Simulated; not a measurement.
MoO2(NMe2)2 (C₄H₁₂MoN₂O₂), 21 atoms. Hardware: 2 threads of AMD EPYC 7R13 on a shared host and a share (18 GiB) of an NVIDIA H100 80GB HBM3.

In the def2 sets Mo takes a core potential; there is no spin–orbit coupling. Correlated methods freeze 8 core orbitals; core or outer-core shells of Mo are correlated, in sets that lack core-valence functions.

(1) How many basis functions does each of these runs have, and roughly what does it cost? HF/STO-3G, charge 0 singlet, energy; MP2/def2-TZVP, charge 0 singlet, energy, from earlier orbitals; r2SCAN-D4/def2-TZVP, charge 0 triplet at the geometry of the charge 0 singlet, energy, from earlier orbitals; ωB97M-V/def2-TZVP, charge 0 singlet, energy, from earlier orbitals; PBE0-D4/def2-TZVP, charge 0 triplet at the geometry of the charge 0 singlet, energy; PBE-D4/def2-TZVPD, charge 0 singlet, energy, from earlier orbitals; r2SCAN-D4/def2-TZVP, charge 0 singlet, energy and forces, from earlier orbitals; PBE0-D4/def2-TZVP, charge 1 doublet at the geometry of the charge 0 singlet, energy; HSE06-D4/def2-TZVP, charge 0 singlet, energy, from earlier orbitals; PBE0-D4/def2-TZVPD, charge -1 doublet at the geometry of the charge 0 singlet, energy; PBE-D4/def2-TZVPD, charge -1 doublet at the geometry of the charge 0 singlet, energy, from earlier orbitals; PBE0-D4/def2-TZVPD, charge 0 singlet, energy, from earlier orbitals.

Results:

(1) Other jobs shared the machine, so times can vary by a factor of up to 3.

| run | functions | fitting or Cholesky vectors | wall time | peak host memory (GiB) |
| --- | --- | --- | --- | --- |
| HF/STO-3G, charge 0 singlet, energy | 79 | 1084 | 8.5 s | 0.73 |
| PBE0-D4/def2-TZVP, charge 1 doublet at the geometry of the charge 0 singlet, energy | 360 | 2238 | 10 s | 0.96 |
| HSE06-D4/def2-TZVP, charge 0 singlet, energy, from earlier orbitals | 360 | 2238 | 11 s | 0.87 |
| MP2/def2-TZVP, charge 0 singlet, energy, from earlier orbitals | 360 | 2559 | 12 s | 0.86 |
| PBE0-D4/def2-TZVPD, charge 0 singlet, energy, from earlier orbitals | 450 | 2412 | 12 s | 0.88 |
| r2SCAN-D4/def2-TZVP, charge 0 singlet, energy and forces, from earlier orbitals | 360 | 2168 | 13 s | 0.9 |
| PBE0-D4/def2-TZVPD, charge -1 doublet at the geometry of the charge 0 singlet, energy | 450 | 2412 | 13 s | 1.1 |
| r2SCAN-D4/def2-TZVP, charge 0 triplet at the geometry of the charge 0 singlet, energy, from earlier orbitals | 360 | 2168 | 15 s | 1.1 |
| PBE-D4/def2-TZVPD, charge 0 singlet, energy, from earlier orbitals | 450 | 2342 | 16 s | 0.89 |
| PBE-D4/def2-TZVPD, charge -1 doublet at the geometry of the charge 0 singlet, energy, from earlier orbitals | 450 | 2342 | 16 s | 1 |
| PBE0-D4/def2-TZVP, charge 0 triplet at the geometry of the charge 0 singlet, energy | 360 | 2238 | 20 s | 1 |
| ωB97M-V/def2-TZVP, charge 0 singlet, energy, from earlier orbitals | 360 | 2195 | 21 s | 1 |
